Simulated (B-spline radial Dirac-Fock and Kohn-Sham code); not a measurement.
## Fr⁷⁺: non-radiative channels of the 4s vacancy

System: the Fr⁷⁺ ion, [Xe] 4f14 5d10 6s2.

These are calculated numbers from a radial B-spline solver; the model is a relativistic independent-particle model: LDA orbitals of the hole state, radiative multipoles to third order, Auger rates from the Coulomb interaction with a continuum orbital, Dirac-Fock energies. Kinetic energies are configuration averages from the vacuum level; the two-hole energies are estimated from single-hole states.

```
transition  kinetic energy (eV)  width (meV)  share (%)
   N1-N3O2                15.32         1030       11.4
   N1-N2P1                24.57          189        2.1
   N1-N3O3                53.31         1020       11.3
   N1-N3O4                140.0          895        9.9
   N1-N3O5                145.6         1130       12.4
   N1-N4N6                163.8         70.3        0.8
   N1-N4N7                168.0         92.5        1.0
   N1-N5N6                192.3          107        1.2
   N1-N3P1                192.6          177        2.0
   N1-N4O1                195.9          315        3.5
   N1-N5N7                202.0          126        1.4
   N1-N5O1                227.2          442        4.9
   N1-N4O2                253.5          106        1.2
   N1-N5O2                284.4          175        1.9
   N1-N4O3                290.8          124        1.4
   N1-N5O3                322.2          144        1.6
   N1-N6N6                506.0          163        1.8
   N1-N6N7                512.5          313        3.5
   N1-N7N7                520.8          269        3.0
   N1-N6O1                540.7          367        4.1
   N1-N7O1                548.1          477        5.3
   N1-N6O3                635.5          209        2.3
   N1-N7O3                643.0          223        2.5
   N1-O1O5                753.3         73.0        0.8
```

Coster-Kronig rates are the weakest part of this model and often come out 1.5 to 2.5 times too large. The listed channels hold 91 % of the non-radiative rate. Summed by principal shells, of 9.06 eV in all: NNO 77.2 %, NNN 12.6 %, NNP 6.6 %, NOO 3.2 %, NOP 0.4 %.
